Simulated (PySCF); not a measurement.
C₂H₁₁B₃N₄.
SMILES: `CN(C)B1NBNBN1`

Method used: TDDFT B3LYP/def2-SVPD, vertical, gas phase, core orbitals frozen in the response in PySCF 2.14.0, density-fitted response routines. Isolated species at its PBE0-D3(BJ)/def2-SVP geometry, gas phase.

Computed singlets with f of 0.002 or more:

```json
{"state": "S1", "ν̃ (cm⁻¹)": "42760", "f": "0.014"}
{"state": "S2", "ν̃ (cm⁻¹)": "45960", "f": "0.0045"}
{"state": "S4", "ν̃ (cm⁻¹)": "49460", "f": "0.012"}
{"state": "S5", "ν̃ (cm⁻¹)": "53030", "f": "0.375"}
{"state": "S6", "ν̃ (cm⁻¹)": "53690", "f": "0.0050"}
{"state": "S7", "ν̃ (cm⁻¹)": "54330", "f": "0.0025"}
{"state": "S8", "ν̃ (cm⁻¹)": "55140", "f": "0.0035"}
```

Question: Give A, τ, |μ| and ∫σ dE for each state.

Answer: For one non-degenerate pair of states in vacuum, A = 0.6670 f ν̃² s⁻¹ with ν̃ in cm⁻¹, τ = 1/A, |μ|² = 3f / (2ΔE) in atomic units, and the integrated cross-section is ∫σ dE = 109.76 f Mb·eV.

| state | A (s⁻¹) | τ | \|μ\| (D) | ∫σ dE (Mb·eV) |
| --- | --- | --- | --- | --- |
| S1 | 1.7×10⁷ | 58 ns | 0.84 | 1.6 |
| S2 | 6.4×10⁶ | 160 ns | 0.46 | 0.5 |
| S4 | 1.9×10⁷ | 53 ns | 0.71 | 1.3 |
| S5 | 7.0×10⁸ | 1.4 ns | 3.88 | 41 |
| S6 | 9.6×10⁶ | 100 ns | 0.44 | 0.55 |
| S7 | 5.0×10⁶ | 200 ns | 0.31 | 0.28 |
| S8 | 7.1×10⁶ | 140 ns | 0.37 | 0.39 |

Leading configurations: S1 H→L (98%); S2 H→L+1 (99%); S4 H→L+2 (94%); S5 H→L+4 (96%); S6 H→L+5 (79%); S7 H→L+6 (77%); S8 H-1→L (85%) (H = HOMO, L = LUMO).

The rates are for emission to S0 at the absorption energy, with no other channel.

Question: By what factor does the largest A in the list exceed the smallest?

Answer: S5 has 140 times the rate of S7.

Question: Suppose S1 emitted 0.3 eV lower with the same transition dipole. How would A change?

Answer: At fixed |μ|, A goes as the cube of the energy: (5.00/5.30)³ = 0.84, which makes τ about 69 ns.

Question: How much energy does a mole of photons resonant with S5 carry?

Answer: 6.575 eV × 96.485 = 634 kJ/mol (152 kcal/mol).

The vertical ionisation energy (ΔSCF) is 8.05 eV, 0.93 eV above S10.

The TDDFT B3LYP/def2-SVPD run behind this (20 atoms in its input) took 91 s of wall time on one thread of AMD EPYC 9B14, with a peak memory of 1.1 GiB. The host was shared with other jobs, which can slow a run.
